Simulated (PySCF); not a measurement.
Input for PySCF:
```python
from pyscf import gto, scf, dft

mol = gto.M(
    atom='''
Si   -1.47364623    0.97915788    0.10119273
N    -0.02855557    0.01775256   -0.10114220
Si   -0.07557252   -1.70822116   -0.32289834
Si    1.47984239    0.83626679    0.20613860
H    -2.64215403    0.17014466   -0.23493460
H    -1.52822465    1.51685104    1.46178256
H     1.03664479   -2.08206137   -1.19268294
H    -1.35800550   -2.02445750   -0.94782448
H     0.03909887   -2.38099058    0.97547449
H     1.69370871    0.96909734    1.65166129
H     1.36709189    2.15712664   -0.41122043
H     2.56299807    0.04917280   -0.37632212
''',
    basis='sto-3g',
    spin=1,
    verbose=4,
)

mf = dft.UKS(mol)
mf.xc = 'tpssh'
mf.kernel()
mf.analyze()
```

Q: Give the <S^2> at the level TPSSH/STO-3G run with PySCF.

A: 0.751

Q: Give the total energy at the level TPSSH/STO-3G.

A: -917.2928 Eh

Q: Predict the HOMO energy from TPSSH/STO-3G.

A: -1.40 eV

These values belong to the state on which the SCF converged, which isn't shown to be the lowest.
